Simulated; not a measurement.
Final energies of ZrN in kcal/mol relative to the state "doublet", each level at its own relaxed geometry (unnamed code in def2-TZVP with def2 ECPs; the program runs unrestricted). These are local relaxations, not a global search.

The multiplicity alone is fixed; the levels may sit in different spatial states of the open shells. CCSD(T) was run as well and is left out as doubtful (T1 = 0.046).

The structure taken as zero, at PBE0/def2-TZVP with def2 ECPs:

```xyz
2

Zr    -0.0036     0.0143    -0.8418
N      0.0036    -0.0143     0.8418
```
Charge 0, spin multiplicity 2.

```
state             ends at PBE0 as   PBE  r2SCAN  B3LYP (VWN5)  PBE0
-------  ------------------------  ----  ------  ------------  ----
doublet  bonds of the start (C∞v)   0.0     0.0           0.0   0.0
quartet  bonds of the start (C∞v)  41.6    32.2          38.2     ?
```

**Question.** Estimate the withheld PBE0 energies.

**Answer.** 
- quartet, PBE0: 36.6

Spin–orbit coupling is left out, which matters for heavy atoms.
